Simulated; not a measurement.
Problem. Fl I, configuration [Rn] 5f14 6d8 7s2 7p2 7d2 (a chosen configuration; the ground configuration is not known). Calculated with a radial shooting solver on a logarithmic mesh with Libxc functionals: scalar-relativistic Kohn-Sham, PBE, spin-polarised, spherical densities, finite nucleus; open shells are filled with parallel spins first (spin-orbit coupling, left out, can overturn this in heavy ions); Fermi nuclear charge, rms radius 6.1 fm (estimated from 0.836 A^(1/3) + 0.57 fm). Some entries of the table are withheld. Estimate them.

| orbital | occ. | eigenvalue (eV) | r(max) (bohr) |
|---|---|---|---|
| 1s up | 1 | -201843.2 | 0.005008 |
| 1s down | 1 | -201843.2 | 0.005008 |
| 2s up | 1 | -41477.75 | 0.03307 |
| 2s down | 1 | -41477.64 | 0.03307 |
| 2p up | 3 | -30748.08 | 0.03107 |
| 2p down | 3 | -30747.97 | 0.03107 |
| 3s up | 1 | -11178.71 | 0.09615 |
| 3s down | 1 | -11178.65 | 0.09615 |
| 3p up | 3 | -8324.085 | 0.1054 |
| 3p down | 3 | -8324.026 | 0.1054 |
| 3d up | 5 | -6655.794 | 0.08758 |
| 3d down | 5 | -6655.703 | 0.08758 |
| 4s up | 1 | -3234.271 | 0.2134 |
| 4s down | 1 | -3234.162 | 0.2134 |
| 4p up | 3 | -2311.505 | 0.2406 |
| 4p down | 3 | -2311.409 | 0.2406 |
| 4d up | 5 | -1677.347 | 0.2436 |
| 4d down | 5 | -1677.234 | 0.2436 |
| 4f up | 7 | -1097.642 | 0.2049 |
| 4f down | 7 | -1097.533 | 0.2049 |
| 5s up | 1 | -866.3249 | 0.4243 |
| 5s down | 1 | -866.0821 | 0.4243 |
| 5p up | 3 | -557.9061 | 0.4888 |
| 5p down | 3 | -557.6937 | 0.4888 |
| 5d up | 5 | -325.3681 | 0.5369 |
| 5d down | 5 | -325.1527 | 0.5370 |
| 6s up | 1 | -177.6630 | 0.8345 |
| 6s down | 1 | -176.9144 | 0.8336 |
| 5f up | 7 | -113.7325 | 0.5880 |
| 5f down | 7 | -113.3844 | 0.5879 |
| 6p up | 3 | -92.4046 | 1.014 |
| 6p down | 3 | -91.1381 | 1.012 |
| 6d up | 5 | -30.4164 | 1.275 |
| 6d down | 3 | -28.7202 | 1.271 |
| 7s up | 1 | -25.9687 | 1.818 |
| 7s down | 1 | -24.0336 | 1.810 |
| 7p up | 2 | (1) | 2.482 |
| 7p down | 0 | (2) | 2.483 |
| 7d up | 2 | -1.3371 | 4.611 |

Solution. 
(1) 7p up eigenvalue (eV): -10.0658
(2) 7p down eigenvalue (eV): -8.0806

The calculation behind this took 0.46 s of wall time on one thread (processor not recorded).
